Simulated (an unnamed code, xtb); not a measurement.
Relative energy of two isomers of C3H11BSi

We compare I, `BC[SiH2]CC`, a singlet, with II, `BC[SiH](C)C`, a singlet. Both are isolated molecules in the gas phase, relaxed with B3LYP-D3(BJ)/def2-SVP, each in the lowest conformer that the search found.

Energies in hartree; the thermal terms are from GFN2-xTB frequencies at re-optimised GFN2-xTB minima (ideal gas, soft modes damped towards free rotors, one conformer each, 298.15 K, 1 atm) and include the zero-point energy:

|  | I | II |
| --- | --- | --- |
| E, CCSD(T)/def2-SVP | −434.146608 | −434.161809 |
| E, MP2/def2-SVP | −434.048785 | −434.065313 |
| E, MP2/def2-TZVPP | −434.448848 | −434.469923 |
| zero-point energy | 0.128453 | 0.128818 |
| H(298 K) − E | 0.137917 | 0.138977 |
| G(298 K) − E | 0.096142 | 0.095717 |

Task: Correct the CCSD(T) difference for the basis set by the MP2 change, then work out ΔE, ΔE₀, ΔH and ΔG for I → II in kJ/mol (1 Eh = 2625.50 kJ/mol) and the equilibrium ratio [II]/[I].

Result: 1. Differences II − I: CCSD(T) −0.015201, MP2 in the small set −0.016528, MP2 in the large set −0.021075 Eh.
2. ΔE = −0.015201 + (−0.021075 − (−0.016528)) = −0.019748 Eh = −51.85 kJ/mol.
3. ΔE₀ = ΔE + ΔZPE = −0.019748 + (+0.000365) Eh = −50.89 kJ/mol.
4. ΔH = ΔE + (+0.001060) Eh = −49.07 kJ/mol.
5. ΔG = ΔE + (−0.000425) Eh = −52.96 kJ/mol, so ΔS = (ΔH − ΔG)/T = +13.1 J/(mol K).
6. kT = 0.9442 mEh, so K = [II]/[I] = exp(−ΔG/kT) = exp(+21.37) ≈ 1.9 × 10^9.

Structure II is favoured at this temperature. An error of 4 kJ/mol in ΔG would change K by a factor of 5. GFN2-xTB gave ΔE the other sign. Mirror images and further conformers aren't counted.

As drawn, II has 1 C–Si, 1 C–H in place of 1 C–C, 1 Si–H.

Other levels gave ΔE = +14.3 (GFN2-xTB); −50.7 (HF/STO-3G, GFN2-xTB geometries); −49.6 (r2SCAN-D4/def2-SVP, GFN2-xTB geometries); −45.1 (B3LYP-D3(BJ)/def2-SVP); −43.5 (HF/def2-SVP); −43.4 (MP2/def2-SVP); −39.9 (CCSD(T)/def2-SVP) kJ/mol. The correlated steps freeze 9 core orbitals. Programs: unnamed code, xtb 6.7.1.

Wall-clock times with 16 atoms in the input: unnamed code (10 runs), 0.16 to 22 s each. They ran on 2 threads of Intel Xeon 6975P-C (Granite Rapids). The times give a sense of scale. The hosts were shared, and the unnamed code was a development build.
